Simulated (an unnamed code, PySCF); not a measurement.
Reaction 2 R1 → P1, each structure at its B3LYP-D3(BJ)/def2-TZVP stationary point, reached from a drawn start (curvature not checked).
R1: N2 (SMILES N#N), charge 0, multiplicity 1.
P1, N4 (SMILES N#N.N#N) (charge 0, multiplicity 1):
| atom | x (Å) | y (Å) | z (Å) |
|---|---|---|---|
| N | 0.0000 | 0.5454 | -1.8258 |
| N | 0.0000 | -0.5454 | -1.8258 |
| N | 0.0000 | 0.5454 | 1.8258 |
| N | 0.0000 | -0.5454 | 1.8258 |

P less R. No zero-point or thermal terms. One arrangement of each flexible species, with no search for the lowest. No counterpoise correction.

Cores are frozen in the correlated methods. CBS: X⁻³ extrapolation of the correlation energy, Hartree–Fock from the larger set.

Codes used: unnamed code (Gaussian orbitals); PySCF for the D3/D4 terms. No computed number here is a measurement.

**Question.** What is the computed reaction energy (SCS-MP2/aug-cc-pVDZ)?

**Answer.** -0.4 kcal/mol

**Question.** Give the reaction energy at the level B3LYP-D3(BJ)/def2-TZVPPD.

**Answer.** -0.3 kcal/mol

**Question.** What is the computed reaction energy (CCSD(T)/CBS(aug-cc-pVTZ, aug-cc-pVQZ))?

**Answer.** -0.2 kcal/mol

The unnamed code is a program for electronic structure.
